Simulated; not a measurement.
Relaxation of AlCl2(CCH) (C₂HAlCl₂) with RKS PBE0-D4/def2-SVP.

```sh
$ dft run in.yaml --threads 4 --pin off --events-out ev --progress --plain --max-ram 3916MiB
```

```yaml
crystal:
  periodic: [false, false, false]
  atoms:
    - {symbol: Al, position_ang: [0.607070, 1.058280, 0.009680]}
    - {symbol: Cl, position_ang: [2.632720, 1.030540, 0.052430]}
    - {symbol: Cl, position_ang: [-0.444300, 2.791600, -0.020450]}
    - {symbol: C, position_ang: [-0.356700, -0.622610, -0.003850]}
    - {symbol: C, position_ang: [-0.957480, -1.671150, -0.013890]}
    - {symbol: H, position_ang: [-1.481300, -2.586660, -0.023920]}
basis:
  gaussian: {orbitals: def2-SVP}
hamiltonian: {xc: pbe0, dispersion: d4}
scf: {omitted_lower_state_checks: [starts]}
output: {orbitals: {seedname: orbitals}}
relax: {f_tol: 0.02, max_steps: 100}
```

It took 5.5 s on 4 threads of Arm Neoverse V2 on a shared host.

Positions (Å) and forces (eV/Å) at steps 1, 2, 4 of 4:

```xyz
6
step=1 energy=-33709.3926 eV
Al    0.607    1.058    0.010   -1.055   -1.791   -0.014
Cl    2.633    1.031    0.052    1.180    0.060    0.025
Cl   -0.444    2.792   -0.020   -0.531    1.027   -0.016
C    -0.357   -0.623   -0.004    1.008    1.753    0.016
C    -0.957   -1.671   -0.014   -0.149   -0.262   -0.005
H    -1.481   -2.587   -0.024   -0.452   -0.788   -0.006
6
step=2 energy=-33709.4952 eV
Al    0.590    1.030    0.009   -0.155   -0.265   -0.002
Cl    2.681    1.047    0.054   -0.129    0.028   -0.003
Cl   -0.454    2.842   -0.021    0.091   -0.099    0.002
C    -0.357   -0.624   -0.004    0.169    0.295    0.002
C    -0.964   -1.682   -0.014    0.116    0.199   -0.001
H    -1.496   -2.613   -0.024   -0.092   -0.158    0.000
6
step=4 energy=-33709.5010 eV
Al    0.583    1.018    0.009    0.002    0.003    0.000
Cl    2.667    1.054    0.053   -0.002    0.000    0.000
Cl   -0.441    2.834   -0.020    0.001   -0.002    0.000
C    -0.354   -0.618   -0.004   -0.001   -0.001    0.000
C    -0.960   -1.677   -0.014    0.001   -0.001   -0.002
H    -1.495   -2.611   -0.023    0.000    0.001    0.001
```
